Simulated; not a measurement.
All-electron atom: No27+ in [Xe] 4f14 5d7 (the NIST ground configuration). Method: Dirac Kohn-Sham, exchange-only PBE, spin-unpolarised, spherical densities, finite nucleus; open shells fill j = l - 1/2 first; Fermi nuclear charge, rms radius 5.9 fm (estimated from 0.836 A^(1/3) + 0.57 fm); computed with a radial shooting solver on a logarithmic mesh with Libxc functionals.

Normalised radial functions P(r) = r R(r) (large component), r in bohr:

| r | 4f7/2 | 5s1/2 | 5p3/2 |
|---|---|---|---|
| 0.001417 | 0.0000 | 0.2679 | 0.0095 |
| 0.002114 | 0.0000 | 0.3165 | 0.0193 |
| 0.003129 | 0.0000 | 0.3518 | 0.0379 |
| 0.004668 | 0.0000 | 0.3537 | 0.0733 |
| 0.006908 | 0.0002 | 0.2911 | 0.1344 |
| 0.01031 | 0.0007 | 0.1268 | 0.2341 |
| 0.01525 | 0.0028 | -0.1386 | 0.3651 |
| 0.02275 | 0.0114 | -0.4300 | 0.4845 |
| 0.03367 | 0.0416 | -0.5076 | 0.4602 |
| 0.05023 | 0.1393 | -0.1091 | 0.1215 |
| 0.07434 | 0.3920 | 0.5706 | -0.4544 |
| 0.1109 | 0.9135 | 0.5835 | -0.6405 |
| 0.1641 | 1.5922 | -0.5291 | 0.1885 |
| 0.2448 | 1.9529 | -0.9093 | 0.9631 |
| 0.3624 | 1.5136 | 0.7329 | -0.0953 |
| 0.5406 | 0.6388 | 1.6867 | -1.5294 |
| 0.8 | 0.1210 | 0.7509 | -1.0678 |
| 1.193 | 0.0065 | 0.0809 | -0.1904 |
| 1.766 | 0.0001 | 0.0015 | -0.0067 |

4f7/2: eigenvalue -1319.8 eV, 0 radial nodes, <r> = 0.293 bohr, 90 % of the charge inside 0.447 bohr. 5s1/2: eigenvalue -1147.8 eV, 4 radial nodes at r = 0.0126, 0.0536, 0.140, 0.313 bohr, <r> = 0.528 bohr, 90 % of the charge inside 0.739 bohr. 5p3/2: eigenvalue -937.03 eV, 3 radial nodes at r = 0.0549, 0.154, 0.355 bohr, <r> = 0.603 bohr, 90 % of the charge inside 0.846 bohr.

The run behind this took 0.15 s of wall time on one thread (processor not recorded).
